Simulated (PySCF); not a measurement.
Constitutional and geometric isomers with formula H8OSi3. Gas-phase values, no solvent. One relaxed conformer stands for each flexible species; it need not be the lowest. Strings in code marks are SMILES.

The numbers are results of B3LYP-D3(BJ)/def2-TZVP // PBE0-D3(BJ)/def2-TZVP (PySCF), not measurements. All candidates: neutral, multiplicity 1. B3LYP has the VWN-RPA correlation part, as in Gaussian. Delta-SCF ions had no search for a lower state. 

```yaml
HOMO: -7.64 eV
vertical ionisation energy (Delta-SCF): 9.65 eV
HOMO–LUMO gap: 6.90 eV
```

### Question
Name which member has these values.
(A) `O[SiH]([SiH3])[SiH3]` (H–O–Si–Si torsion 57°)
(B) `[SiH3]O[SiH2][SiH3]` (Si–O–Si–Si torsion 9°)
(C) `O[SiH2][SiH2][SiH3]` (H–O–Si–Si torsion 178°, O–Si–Si–Si torsion 51°)

### Answer
C, `O[SiH2][SiH2][SiH3]` (H–O–Si–Si torsion 178°, O–Si–Si–Si torsion 51°). The others give `O[SiH]([SiH3])[SiH3]` (H–O–Si–Si torsion 57°): -7.43 eV, 9.43 eV, 6.47 eV; `[SiH3]O[SiH2][SiH3]` (Si–O–Si–Si torsion 9°): -7.80 eV, 9.88 eV, 7.03 eV
